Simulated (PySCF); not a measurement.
Al(F)3(MeCN) (C2H3AlF3N), SMILES N#CC.[F][Al]([F])[F] (of its parts, which are bonded in the computed structure), neutral, multiplicity 1.

The structure is a stationary point at PBE0-D3(BJ)/def2-SVP. The structure was generated by enumeration; whether it is a known compound was not checked.

Method: B3LYP/def2-TZVP run with PySCF.

Computed frontier levels, gap, dipole moment and polarisability:
```
Property                                                                                                          Result
---------------------------------------------------------------------------------------------  -------------------------
highest occupied level                                                                                          -9.68 eV
lowest empty level                                                                                              -1.66 eV
orbital gap                                                                                                      8.03 eV
dipole moment                                                                                                     9.82 D
quadrupole, principal values (traceless, Buckingham form, about the centre of nuclear charge)  -12.95, -12.95, 25.91 D·Å
mean static polarisability                                                                          47.3 bohr³ (7.01 Å³)
polarisability, principal values                                                                  38.7, 38.7, 64.4 bohr³
```
